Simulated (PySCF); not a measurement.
## Ionisation energy of Mt⁹⁶⁺ by level of theory

Mt⁹⁶⁺ [Ne] 3s2 3p1 [3p1/2^1, M_J = 1/2] → Mt⁹⁷⁺ [Ne] 3s2, as a difference of total energies. Computed with PySCF 2.14 in an uncontracted even-tempered set (17 s from 47 bohr⁻², ratio 2.4; 15 p from 62 bohr⁻², ratio 2.4; 4 d from 200 bohr⁻², ratio 2.6; 4 f from 300 bohr⁻², ratio 2.6), with the two-component X2C-1e Hamiltonian. Correlated levels: 1s2 frozen; the 44 highest virtual spinors dropped. "Screened" scales the spin-orbit matrix elements by Boettger's factors to mimic the two-electron term; Breit and QED terms are absent.

```json
{"method": "GHF (spin-free)", "ionisation energy (eV)": "16198.7"}
{"method": "GMP2 (spin-free)", "ionisation energy (eV)": "16199.6"}
{"method": "GHF (screened spin-orbit)", "ionisation energy (eV)": "18192.7"}
{"method": "GMP2 (screened spin-orbit)", "ionisation energy (eV)": "18192.1"}
```

Breit and QED terms and the two-electron picture change are absent.

The spin-free rows lack the spin-orbit shift.

For comparison: 18200 ± 400 eV (theoretical estimate listed by NIST; NIST Atomic Spectra Database, ionization energies).
